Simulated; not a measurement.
Reaction (ligand exchange at a B–N bond): `C=NB(F)F` + H–F → boron trifluoride + `C=N`

Computed with an electronic-structure code on PBE0-D4/def2-TZVP structures; ΔE is electronic, products minus reactants. CCSD(T)/CBS is the MP2 limit (def2-TZVPP, def2-QZVPP) plus CCSD(T) − MP2 in def2-TZVPP, frozen cores. This one scheme is used for every species. Functionals use def2-TZVPP. Each species was taken in one conformer, which may not be the lowest.

`C=NB(F)F`:

Z-matrix (Å, degrees):
```
C
N 1 1.246
H 1 1.097 2 123.4
H 1 1.094 2 120.5 3 -180.0
B 2 1.401 1 142.5 3 -0.0
F 5 1.325 2 121.0 1 93.0
F 5 1.325 2 121.0 1 -93.0
```

H–F:

Cartesian coordinates in Å:
```
F -0.071 0.450 0.061
H 0.071 -0.450 -0.061
```

`FB(F)F`:

Z-matrix (Å, degrees):
```
B
F 1 1.311
F 1 1.311 2 120.0
F 1 1.311 2 120.0 3 -180.0
```

`C=N`:

Z-matrix (Å, degrees):
```
C
N 1 1.261
H 1 1.096 2 124.9
H 1 1.092 2 118.8 3 -180.0
H 2 1.021 1 111.0 3 -0.0
```

| level | ΔE (kcal/mol) | difference from CCSD(T)/CBS |
| --- | --- | --- |
| LDA (SPW92) | -14.6 | 3.0 |
| PBE-D4 | -15.5 | 2.1 |
| revPBE-D4 | -15.1 | 2.5 |
| BLYP-D4 | -16.1 | 1.5 |
| r2SCAN-D4 | -17.8 | -0.2 |
| B97M-V | -19.4 | -1.8 |
| CAM-B3LYP-D4 | -17.7 | -0.1 |
| ωB97M-V | -18.1 | -0.5 |
| r2SCAN | -18.0 | -0.4 |
| PBE0 | -17.0 | 0.6 |
| LC-ωPBE | -17.4 | 0.2 |
| RPA@PBE/def2-TZVPP | -19.5 | -1.9 |
| SCS-MP2/def2-TZVPP | -19.0 | -1.4 |
| HF/def2-QZVPP | -22.0 | -4.4 |
| MP2/def2-QZVPP | -17.3 | 0.3 |
| MP2/CBS(def2) | -16.7 | 0.9 |
| CCSD(T)/CBS | -17.6 | 0 |

Q: What do rigid-rotor, harmonic-oscillator terms from PBE0-D4/def2-TZVP frequencies (298.15 K, 1 bar) make of the CCSD(T)/CBS value? (An estimate is asked.)

A: the program gave: ΔZPE = +1.5 kcal/mol, ΔH = -16.8 kcal/mol, ΔS = 3 J/(mol·K), ΔG = -17.1 kcal/mol.

Largest T1 diagnostic among the species: 0.013.

At CCSD(T), def2-SVP lies −4.1 kcal/mol from the extrapolated value and def2-TZVPP −1.3 kcal/mol. From BLYP to BHLYP (50 % exact exchange), in def2-TZVPP and without D4, ΔE moves by −1.6 kcal/mol.

CCSD(T)/CBS has its own doubt, a few kJ/mol and more with outer-core shells, so smaller differences from it don't rank the levels.

Wall times of runs on species here (2 to 7 atoms): CCSD(T)/def2-SVP single point (4 runs), 0.15 to 3.1 s each; B3LYP-D4/def2-TZVPP single point (4 runs), 0.25 to 2.7 s each; CAM-B3LYP-D4/def2-TZVPP single point (4 runs), 0.2 to 2.5 s each; B97M-V/def2-TZVPP single point (4 runs), 0.45 to 8 s each; PBE0-D4/def2-TZVP relaxation (4 runs), 0.76 to 28 s each; CCSD(T)/def2-QZVPP single point (3 runs), 0.75 to 21 s each. They ran on 2 to 4 threads of Arm Neoverse V2 or Intel Xeon 6975P-C (where recorded). Some hosts were shared with other jobs. The program was a development build.
